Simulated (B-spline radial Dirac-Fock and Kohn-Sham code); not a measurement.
**Magnetic form factor of the 4f shell of U⁴⁰⁺**

System: U⁴⁰⁺, 1s2 2s2 2p6 3s2 3p6 3d10 4s2 4p6 4d10 4f6.

Method: Dirac-Fock densities. Computed with a radial finite-basis atomic code. ⟨j_K⟩ is the integral of the 4f radial density with the spherical Bessel function j_K(4πsr), s = sin θ/λ.

| s (Å⁻¹) | ⟨j0⟩ | ⟨j2⟩ | ⟨j4⟩ | ⟨j6⟩ |
| --- | --- | --- | --- | --- |
| 0 | 1.0000 | 0.0000 | 0.0000 | 0.0000 |
| 0.05 | 0.9980 | 0.0008 | 0.0000 | 0.0000 |
| 0.07 | 0.9960 | 0.0016 | 0.0000 | 0.0000 |
| 0.08 | 0.9948 | 0.0021 | 0.0000 | 0.0000 |
| 0.1 | 0.9919 | 0.0032 | 0.0000 | 0.0000 |
| 0.12 | 0.9883 | 0.0047 | 0.0000 | 0.0000 |
| 0.15 | 0.9818 | 0.0073 | 0.0000 | 0.0000 |
| 0.19 | 0.9709 | 0.0116 | 0.0001 | 0.0000 |
| 0.23 | 0.9577 | 0.0168 | 0.0001 | 0.0000 |
| 0.28 | 0.9379 | 0.0245 | 0.0002 | 0.0000 |
| 0.34 | 0.9097 | 0.0354 | 0.0005 | 0.0000 |
| 0.42 | 0.8655 | 0.0522 | 0.0012 | 0.0000 |
| 0.51 | 0.8078 | 0.0735 | 0.0024 | 0.0001 |
| 0.63 | 0.7214 | 0.1041 | 0.0052 | 0.0002 |
| 0.77 | 0.6124 | 0.1399 | 0.0106 | 0.0005 |
| 0.94 | 0.4782 | 0.1787 | 0.0203 | 0.0014 |
| 1.15 | 0.3246 | 0.2133 | 0.0369 | 0.0039 |
| 1.41 | 0.1705 | 0.2304 | 0.0616 | 0.0098 |

Radial moments of the shell: ⟨r²⟩ = 0.1108, ⟨r⁴⟩ = 0.01970, ⟨r⁶⟩ = 0.005153 in powers of bohr.
